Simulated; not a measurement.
Results at the PBE0-D4/def2-TZVP geometry: LUMO energy (B3LYP/def2-TZVPP) -0.35 eV; size of the dipole moment (B3LYP/def2-TZVPP) 0.38 D; HOMO–LUMO gap (PBE0/def2-TZVPP) 6.79 eV.

Each molecule was computed in one conformer, which needn't be the lowest.

Q: Which molecule gave them?
A. `CCCc1ccccc1`
B. `CC(=O)N(C)C`
C. `CCCOC(=O)OC`
D. `Cc1cc(C)cc(C)c1`

A: A. The others give `CCCOC(=O)OC`: 0.81, 0.72, 9.50; `CC(=O)N(C)C`: 0.57, 3.82, 7.77; `Cc1cc(C)cc(C)c1`: -0.17, 0.03, 6.71.

B3LYP here is the variant with VWN-RPA as its local correlation; programs differ in this.

Wall time of a run on species here: PBE0-D4/def2-TZVP vibrational analysis, 5.4 min. It ran on one NVIDIA H100 GPU, with 2 threads of AMD EPYC 7R13. Shared host and GPU; development build.
